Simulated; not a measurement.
Ni III, 26 electrons, occupied as [Ar] 3d8 (the NIST ground configuration).

All-electron calculation, Dirac Kohn-Sham, PBE, spin-unpolarised, spherical densities, point nucleus; open shells fill j = l - 1/2 first. Program: a radial shooting solver on a logarithmic mesh with Libxc functionals.

Energy parts (eV):
part                      energy
total                 -41350.584
kinetic                42020.259
electron-nucleus      -98842.395
Hartree                17182.308
exchange-correlation   -1710.755

Orbitals (lengths in bohr, moments of r in powers of bohr; r(90%) holds 90 % of the orbital's charge):
| orbital | occ. | eigenvalue (eV) | r(90%) | <r^2> | <r^4> | small-component weight |
|---|---|---|---|---|---|---|
| 1s1/2 | 2 | -8230.029 | 0.0966 | 0.003935 | 0.00003983 | 1.02e-02 |
| 2s1/2 | 2 | -1000.825 | 0.379 | 0.07074 | 0.008721 | 1.91e-03 |
| 2p1/2 | 2 | -875.4609 | 0.349 | 0.05583 | 0.006339 | 1.89e-03 |
| 2p3/2 | 4 | -857.9735 | 0.354 | 0.05740 | 0.006666 | 1.86e-03 |
| 3s1/2 | 2 | -130.6913 | 1.11 | 0.6339 | 0.6542 | 4.19e-04 |
| 3p1/2 | 2 | -92.5315 | 1.19 | 0.7042 | 0.8746 | 3.75e-04 |
| 3p3/2 | 4 | -90.3311 | 1.21 | 0.7226 | 0.9214 | 3.67e-04 |
| 3d3/2 | 4 | -28.4912 | 1.68 | 1.220 | 3.846 | 2.46e-04 |
| 3d5/2 | 4 | -28.2460 | 1.69 | 1.235 | 3.943 | 2.44e-04 |

The highest occupied level is 3d5/2 at -28.246 eV. The density falls to 0.001 e/bohr^3 at r = 2.97 bohr. For comparison, the ionisation energy in NIST's Atomic Spectra Database is 35.19 eV (measured). In exact Kohn-Sham theory the highest level is minus the ionisation energy, but local and semilocal functionals leave it too shallow, through self-interaction and a potential that decays too fast; potentials with the right tail come closer.

Beside tabulated values, note that spin-unpolarised runs miss the spin-polarisation part of the exchange energy of open shells.

Cost: the run behind this took 0.13 s (wall time) on one thread (processor not recorded).
